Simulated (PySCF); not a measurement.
Spinor energies of Sg⁸¹⁺ (seaborgium, charge +81)

Start: [Ar] 3d7; 3d3/2 filled at m_j = -3/2, -1/2, +1/2, +3/2; 3d5/2 filled at m_j = +1/2, +3/2, +5/2. Calculated with PySCF 2.14 in an uncontracted even-tempered set (14 s from 34 bohr⁻², ratio 2.8; 13 p from 44 bohr⁻², ratio 2.8; 8 d from 44 bohr⁻², ratio 2.8; 3 f from 150 bohr⁻², ratio 3): generalised Hartree-Fock with the X2C-1e Hamiltonian and a Gaussian nucleus; one run each with spin-orbit coupling (SO) switched off, then screened by Boettger's factors.

| spinor shell | electrons | ε, spin-free (eV) | ε, screened SO (eV) | weight of nominal j (screened SO) | rms radius, screened SO (bohr) |
| --- | --- | --- | --- | --- | --- |
| 1s1/2 | 2 | -172588.3 | -172381.0 | 1.000 | 0.0120 |
| 2s1/2 | 2 | -39534.4 | -39464.8 | 1.000 | 0.0490 |
| 2p1/2 | 2 | -32376.9 | -38495.4 | 1.000 | 0.0403 |
| 3s1/2 | 2 | -14750.1 | -14729.3 | 1.000 | 0.123 |
| 3p1/2 | 2 | -12745.1 | -14325.2 | 1.000 | 0.116 |
| 3p3/2 | 4 | -12745.1 | -12229.3 | 1.000 | 0.137 |
| 3d3/2 | 4 | -11471.1 | -11693.2 | 0.999 | 0.116 |
| 3d5/2 | 3 | -11471.1 | -11309.2 | 1.000 | 0.121 |

Q: Where does 2p3/2 lie, and what is the 2p spin-orbit splitting (screened SO)?

A: At -30467.8 eV, 8027.7 eV above 2p1/2.

```csv
quantity,spin-free,screened SO
E (hartree),-33009.59661,-33252.81064
M_J,9/2,9/2
⟨J²⟩,24.750,24.750
⟨L²⟩,12.000,17.033
⟨S²⟩,3.750,2.617
```

Each row is a mean over spinors that exchange with the open shell spreads, by up to 61.061 eV (3p3/2).

Breit and QED terms are absent; they matter most for the inner s and p1/2 levels.

Densities and radii are taken from the X2C orbitals without a picture-change correction, which distorts them close to the nucleus.

Without spin-orbit coupling the j labels of p, d and f shells carry no meaning; the spin-free column gives the mean over the occupied spinors of each nl shell.

Run times: of two timed runs behind this, the shorter took 7.8 s of wall time and the longer 16 s, on one thread of Arm Neoverse N1. The hosts were shared with other jobs. Work shared with other runs, such as the integrals, isn't counted.
